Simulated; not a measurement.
Input (B3LYP-D3(BJ)/def2-TZVP):

Input:
```yaml
crystal:
  periodic: [false, false, false]
  atoms:
    - {symbol: C, position_ang: [2.66959199, 0.28996822, 0.69735834]}
    - {symbol: C, position_ang: [1.44903046, 0.67095493, -0.01797388]}
    - {symbol: C, position_ang: [0.60020958, -0.58085925, -0.41918052]}
    - {symbol: C, position_ang: [-0.62615466, -0.15902752, -1.15671991]}
    - {symbol: C, position_ang: [-1.83770974, 0.01909240, -0.64733360]}
    - {symbol: C, position_ang: [-2.26280863, -0.18415298, 0.76941931]}
    - {symbol: H, position_ang: [2.64533287, 0.10686628, 1.75450274]}
    - {symbol: H, position_ang: [3.54518445, -0.01247588, 0.15528401]}
    - {symbol: H, position_ang: [0.81438324, 1.30463400, 0.60573836]}
    - {symbol: H, position_ang: [1.69066982, 1.20865668, -0.93806828]}
    - {symbol: H, position_ang: [0.35303862, -1.13664737, 0.48462593]}
    - {symbol: H, position_ang: [1.21399092, -1.21988096, -1.05614623]}
    - {symbol: H, position_ang: [-0.46996379, 0.05607434, -2.20631772]}
    - {symbol: H, position_ang: [-2.63391009, 0.34380932, -1.30621622]}
    - {symbol: H, position_ang: [-1.44305699, -0.50705359, 1.40317240]}
    - {symbol: H, position_ang: [-2.66331473, 0.74753731, 1.16936097]}
    - {symbol: H, position_ang: [-3.05808239, -0.92842022, 0.81618949]}
basis:
  gaussian:
    orbitals: def2-TZVP
hamiltonian:
  xc: b3lyp
  dispersion: d3bj
magnetization: {spin_polarized: true, initial_magnetization: 1}
relax: {f_tol: 0.002, max_steps: 150}
```

End of the output:

```
reference -6402.09120273 eV, -235.2725122069 hartree; 24, 23 occupied and 228, 229 virtual orbitals, 1564 factors
relax step  27: F+E_penalty+E_count = -6402.67780142 eV  Δ(F+E_penalty+E_count) = -7.742e-7 eV  max|allowed force component| = 1.386e-3 eV/Å  Δτ_max = 0.0017 Å  (37 SCF iters, accepted)
integrals: 0.19 GiB planned
1564 factors; their error is unknown
0.34 GiB of the device are held for the grids
1.40 GiB of device memory are held for the factors and their scratch space
mean field: 1.74 GiB planned
mean field evaluation 224: about -6402.0909 eV, gradient 7.2e-5 eV
mean field -6402.09087737 eV, -235.2725002503 hartree, gradient 2.4e-5 eV, S^2 0.753988; 1 other end points of the search recorded, 0 dependent functions left out
the calculation of the forces begins
reference -6402.09120273 eV, -235.2725122069 hartree; 24, 23 occupied and 228, 229 virtual orbitals, 1564 factors
Total energy: -6402.67812678 eV, -235.2940812680 hartree
Atom 0 at     2.801483     0.258859     0.632588 Å, force    -0.000598     0.000236    -0.000590 eV/Å
Atom 1 at     1.562758     0.678119    -0.066884 Å, force    -0.000006     0.000242    -0.000066 eV/Å
Atom 2 at     0.572947    -0.495388    -0.315910 Å, force     0.000027    -0.000155     0.000270 eV/Å
Atom 3 at    -0.636014    -0.052687    -1.080426 Å, force    -0.000436     0.000277     0.000148 eV/Å
Atom 4 at    -1.888760     0.035437    -0.637967 Å, force     0.000063    -0.001386    -0.000723 eV/Å
Atom 5 at    -2.401313    -0.306114     0.726689 Å, force     0.000093     0.000484     0.000174 eV/Å
Atom 6 at     2.892920     0.337098     1.707195 Å, force     0.000156     0.000030     0.000603 eV/Å
Atom 7 at     3.585773    -0.262962     0.099904 Å, force     0.000415    -0.000245    -0.000121 eV/Å
Atom 8 at     1.037557     1.446020     0.506211 Å, force     0.000181     0.000013     0.000031 eV/Å
Atom 9 at     1.806232     1.120046    -1.039477 Å, force     0.000095    -0.000050    -0.000048 eV/Å
Atom 10 at     0.300889    -0.937964     0.642362 Å, force    -0.000092     0.000013    -0.000019 eV/Å
Atom 11 at     1.098459    -1.271667    -0.880738 Å, force    -0.000074     0.000004    -0.000045 eV/Å
Atom 12 at    -0.443753     0.252027    -2.106019 Å, force     0.000136     0.000167     0.000204 eV/Å
Atom 13 at    -2.640944     0.393930    -1.335277 Å, force     0.000080     0.000382     0.000316 eV/Å
Atom 14 at    -1.616518    -0.645534     1.400726 Å, force    -0.000046     0.000022    -0.000016 eV/Å
Atom 15 at    -2.884919     0.561828     1.184270 Å, force    -0.000040    -0.000068     0.000074 eV/Å
Atom 16 at    -3.160365    -1.091971     0.670448 Å, force     0.000047     0.000035    -0.000193 eV/Å
Dipole moment:    -0.065891    -0.022770     0.025687 e Å
```
